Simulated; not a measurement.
Cost and result up the ladder for InMe2(OH) (C2H7InO) (11 atoms). Charge 0, multiplicity 1. Geometry: PBE-D4/def2-SVP.

```xyz
11

C     0.819    1.886    0.590
C    -1.143   -1.089   -1.299
In    0.122   -0.130    0.196
O     0.891   -1.349    1.644
H     1.002    2.446   -0.346
H     1.752    1.821    1.181
H     0.054    2.423    1.184
H    -2.158   -0.647   -1.260
H    -1.210   -2.178   -1.115
H    -0.720   -0.912   -2.307
H     0.592   -2.271    1.532
```

The program on 2 threads of Intel Xeon Platinum 8488C on a shared host. Times are rough, and most runs start from the orbitals of an earlier one. PBE0-D4/def2-TZVP serves as the yardstick here, not as an exact answer. Differences are given only for rows in sets of like size (and for xTB, whose basis is part of the method), since another set adds its own error. Binding counts from free atoms at the same level (C triplet, In doublet, O triplet, H doublet; other spins of the atoms weren't run), without zero-point energy or a counterpoise term.

In the def2 sets In takes a core potential; there is no spin–orbit coupling. B3LYP takes the VWN-RPA correlation. Correlated methods freeze 7 core orbitals; core or outer-core shells of In are correlated, in sets that lack core-valence functions. The rows differ in basis, and correlated rows in double-zeta sets carry the largest basis error.

Correlated methods converge slowly with the basis, most of all in double-zeta sets.

```tsv
level	functions	wall time	binding energy per atom (eV)	difference from PBE0-D4/def2-TZVP (eV)
PBE-D4/def2-SVP	103	1.1 s	3.59	–
PBE0-D4/def2-SVP	103	1.9 s	3.53	–
revPBE-D4/def2-TZVP	185	2.3 s	3.51	-0.03
PBE-D4/def2-TZVP (with forces)	185	3.5 s	3.60	0.06
PBE0-D4/def2-TZVP	185	3.6 s	3.53	0.00
r2SCAN-D4/def2-TZVP	185	3.9 s	3.55	0.02
B3LYP-D4/def2-TZVP	185	4.1 s	3.53	0.00
MP2/def2-TZVP	185	4.1 s	3.46	-0.07
CCSD(T)/def2-SVP	103	11 s	3.37	–
```
